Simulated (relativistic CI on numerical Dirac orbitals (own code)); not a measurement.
# Radial parameters of Fr27+

These numbers are calculated, not measured: Dirac-Coulomb-Breit CI, orbitals from a KLI potential per configuration, model QED (radiative potential, 1s self-energy scaled to tabulated hydrogen-like ionisation energies), unscaled Slater integrals (own radial code, finite nucleus).

Slater integrals F^k, G^k are unscaled and averaged over j, outside the closed core [Kr]; ζ comes from projecting the Hamiltonian with its Breit term on Σ l·s of the shell.

- 4d10 4f13 5s: ζ(4f) = 17914, G^3(4f,5s) = 41527 cm⁻¹; <r>(4f) = 0.3746, <r^2>(4f) = 0.1627, <r>(5s) = 0.6727, <r^2>(5s) = 0.504 (bohr units).
- 4d10 4f12 5s2: F^2(4f,4f) = 278400, F^4(4f,4f) = 180360, F^6(4f,4f) = 131530, ζ(4f) = 18281 cm⁻¹; <r>(4f) = 0.3715, <r^2>(4f) = 0.1599 (bohr units).
- 4d10 4f13 5p: ζ(4f) = 17969, F^2(4f,5p) = 111990, G^2(4f,5p) = 35454, G^4(4f,5p) = 33008, ζ(5p) = 274340 cm⁻¹; <r>(4f) = 0.3744, <r^2>(4f) = 0.1625, <r>(5p) = 0.722, <r^2>(5p) = 0.5828 (bohr units).

Averages of the first 10 configurations, taken without configuration mixing, which lowers the lowest level and can move excited configurations by several eV; other configurations of the list can lie among them:

```
  Configuration  Parity  States  Average energy above the lowest level (eV)
      4d10 4f14    even       1                                         0.2
   4d10 4f13 5s     odd      28                                       100.2
  4d10 4f12 5s2    even      91                                       211.0
   4d10 4f13 5p    even      84                                       192.9
4d10 4f12 5s 5p     odd    1092                                       300.5
  4d10 4f12 5p2    even    1365                                       396.6
4d10 4f12 5s 5d    even    1820                                       418.6
   4d10 4f13 5d     odd     140                                       308.0
4d10 4f12 5p 5d     odd    5460                                       512.0
   4d9 4f13 5s2     odd     140                                       538.3
```

The calculation behind this took 1.8 s on one thread (processor not recorded).
